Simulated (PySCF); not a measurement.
Intended: C2H6Se, charge -1, doublet, at the geometry of the source list (a state made from the parent by changing its charge; the spin is typed, not shown lowest) (in this run its highest filled SCF level lies above zero, so its values depend strongly on the basis, on diffuse functions most of all), SCAN/6-31G in PySCF.

PySCF was given this input:
```python
from pyscf import gto, scf, dft

mol = gto.Mole()
mol.atom = '''
C     1.45580000   -0.05290000    0.03390000
Se    0.05090000    0.47070000   -1.21420000
C    -1,45680000    0.05700000   -0.04690000
H     1.40210000   -1.12550000    0.21030000
H     2.41140000    0.20450000   -0.41870000
H     1.32730000    0.49560000    0.96530000
H    -1.37990000   -0.97770000    0.27740000
H    -2.36800000    0.20320000   -0.61720000
H    -1.44300000    0.72510000    0.81010000
'''
mol.basis = '6-31g'
mol.charge = -1
mol.spin = 1
mol.verbose = 4
mol.build()

mf = dft.UKS(mol)
mf.xc = 'scan'
mf.kernel()
mf.analyze()
```

What the program printed (banner, timings and long lists left out):

```
PySCF version 2.14.0

[INPUT] verbose = 4
[INPUT] num. atoms = 9
[INPUT] num. electrons = 53
[INPUT] charge = -1
[INPUT] spin (= nelec alpha-beta = 2S) = 1
[INPUT] symmetry False subgroup None
[INPUT] Mole.unit = angstrom
[INPUT] Symbol           X                Y                Z      unit          X                Y                Z       unit  Magmom
[...]
nuclear repulsion = 112.944369129991
number of shells = 33
number of NR pGTOs = 158
number of NR cGTOs = 57
basis = 6-31g
ecp = {}

******** <class 'pyscf.dft.uks.UKS'> ********
method = UKS
initial guess = minao
damping factor = 0
level_shift factor = 0
DIIS = <class 'pyscf.scf.diis.CDIIS'>
diis_start_cycle = 1
diis_space = 8
diis_damp = 0
SCF conv_tol = 1e-09
SCF conv_tol_grad = None
SCF max_cycles = 50
direct_scf = True
direct_scf_tol = 1e-13
number electrons alpha = 27  beta = 26
XC library pyscf.dft.libxc version 7.1.2
    S. Lehtola, C. Steigemann, M. J. T. Oliveira, and M. A. L. Marques,  SoftwareX 7, 1–5 (2018)
XC functionals = scan
    J. Sun, A. Ruzsinszky, and J. P. Perdew,  Phys. Rev. Lett. 115, 036402 (2015)
    J. Sun, A. Ruzsinszky, and J. P. Perdew,  Phys. Rev. Lett. 115, 036402 (2015)
radial grids:
    Treutler-Ahlrichs [JCP 102, 346 (1995); DOI:10.1063/1.469408] (M4) radial grids

becke partition: Becke, JCP 88, 2547 (1988); DOI:10.1063/1.454033
pruning grids: <function nwchem_prune>
grids dens level: 3
symmetrized grids: False
atomic radii adjust function: <function treutler_atomic_radii_adjust>
small_rho_cutoff = 0
Set gradient conv threshold to 3.16228e-05
tot grids = 107512
init E= -2479.38111186002

cycle= 1 E= -2478.29716652023  delta_E= 1.08  |g|= 0.603  |ddm|= 2.23

cycle= 2 E= -2424.78019655914  delta_E= 53.5  |g|= 1.57  |ddm|= 10.1
cycle= 3 E= -2477.39647950378  delta_E= -52.6  |g|= 1.07  |ddm|= 10.9
cycle= 4 E= -2477.38465724241  delta_E= 0.0118  |g|= 1.07  |ddm|= 0.0449
cycle= 5 E= -2477.38003048173  delta_E= 0.00463  |g|= 1.07  |ddm|= 0.0262

cycle= 6 E= -2478.99647356705  delta_E= -1.62  |g|= 0.695  |ddm|= 4.24

cycle= 7 E= -2475.47396568925  delta_E= 3.52  |g|= 0.928  |ddm|= 3.91
cycle= 8 E= -2475.4752592427  delta_E= -0.00129  |g|= 0.928  |ddm|= 0.0151
cycle= 9 E= -2475.46760315752  delta_E= 0.00766  |g|= 0.912  |ddm|= 0.698

cycle= 10 E= -2477.83683720251  delta_E= -2.37  |g|= 0.975  |ddm|= 5.75
cycle= 11 E= -2475.68233022403  delta_E= 2.15  |g|= 0.724  |ddm|= 6.14
cycle= 12 E= -2467.83013695498  delta_E= 7.85  |g|= 1.16  |ddm|= 5.09

[...]
converged SCF energy = -2480.32103378257  <S^2> = 4.7577859  2S+1 = 4.4756166
Total Energy =                       -2480.321033782569884
[...]
spin_pop of  1 Se 5px       0.04423
spin_pop of  1 Se 5py       0.00617
spin_pop of  1 Se 5pz       0.02888
spin_pop of  1 Se 3dxy      0.00005
spin_pop of  1 Se 3dyz      0.00004
spin_pop of  1 Se 3dz^2     0.00001
spin_pop of  1 Se 3dxz      0.00025
spin_pop of  1 Se 3dx2-y2    0.00006
spin_pop of  1 Se 4dxy      0.00020
spin_pop of  1 Se 4dyz      0.00021
spin_pop of  1 Se 4dz^2     0.00006
spin_pop of  1 Se 4dxz      0.00108
spin_pop of  1 Se 4dx2-y2    0.00026
spin_pop of  2 C 1s        0.00004
spin_pop of  2 C 2s       -0.99987
spin_pop of  2 C 3s       -0.00017
spin_pop of  2 C 2px      -0.99970
spin_pop of  2 C 2py      -0.99970
spin_pop of  2 C 2pz      -0.99970
spin_pop of  2 C 3px      -0.00030
spin_pop of  2 C 3py      -0.00030
spin_pop of  2 C 3pz      -0.00030
spin_pop of  3 H 1s        0.03207
spin_pop of  3 H 2s        0.00666
spin_pop of  4 H 1s        0.00634
spin_pop of  4 H 2s        0.00619
spin_pop of  5 H 1s        0.02814
spin_pop of  5 H 2s        0.00587
spin_pop of  6 H 1s        0.79450
spin_pop of  6 H 2s        0.01634
spin_pop of  7 H 1s        0.80910
spin_pop of  7 H 2s        0.01582
spin_pop of  8 H 1s        0.79555
spin_pop of  8 H 2s        0.01623
 ** Mulliken Spin Density (per atom)  **
spin density of  0 C =      0.49757
spin density of  1 Se =      1.96961
spin density of  2 C =     -4.00000
spin density of  3 H =      0.03873
spin density of  4 H =      0.01253
spin density of  5 H =      0.03401
spin density of  6 H =      0.81085
spin density of  7 H =      0.82491
spin density of  8 H =      0.81178
 ** Mulliken pop alpha/beta on meta-lowdin orthogonal AOs **
 ** Mulliken pop       alpha | beta **
In total            27.00000 | 26.00000
 ** Mulliken atomic charges   ( Nelec_alpha | Nelec_beta ) **
charge of  0C =     -0.64746  (     3.57252      3.07495 )
charge of  1Se =     -0.03931  (    18.00446     16.03485 )
charge of  2C =     -0.00000  (     1.00000      5.00000 )
charge of  3H =      0.08330  (     0.47772      0.43898 )
charge of  4H =      0.06387  (     0.47433      0.46180 )
charge of  5H =      0.08555  (     0.47423      0.44022 )
charge of  6H =     -0.18609  (     0.99847      0.18762 )
charge of  7H =     -0.17547  (     1.00019      0.17528 )
charge of  8H =     -0.18439  (     0.99809      0.18631 )

WARN: System has nonzero charge -1; the dipole moment is origin-dependent.
Location of origin: [0. 0. 0.]

Dipole moment(X, Y, Z, Debye):  3.21294, -1.02595,  2.43299
```

### Question
Why isn't this the intended calculation, and what should change?

### Answer
A coordinate of atom 3 has a decimal comma. The run ends without an error, but with the wrong result: -2480.32103 Eh against -2481.02634 Eh for the correct input (442.6 kcal/mol). Signs: nuclear repulsion 112.94 Eh in place of 186.47 Eh; <S^2> 4.76 in place of 0.75. Mend: use a decimal point.
```diff
 mol.atom = '''
-C     1.45580000   -0.05290000    0.03390000
-Se    0.05090000    0.47070000   -1.21420000
-C    -1,45680000    0.05700000   -0.04690000
-H     1.40210000   -1.12550000    0.21030000
-H     2.41140000    0.20450000   -0.41870000
-H     1.32730000    0.49560000    0.96530000
-H    -1.37990000   -0.97770000    0.27740000
-H    -2.36800000    0.20320000   -0.61720000
-H    -1.44300000    0.72510000    0.81010000
+    C     1.455800   -0.052900    0.033900
+    Se    0.050900    0.470700   -1.214200
+    C    -1.456800    0.057000   -0.046900
+    H     1.402100   -1.125500    0.210300
+    H     2.411400    0.204500   -0.418700
+    H     1.327300    0.495600    0.965300
+    H    -1.379900   -0.977700    0.277400
+    H    -2.368000    0.203200   -0.617200
+    H    -1.443000    0.725100    0.810100
 '''
```
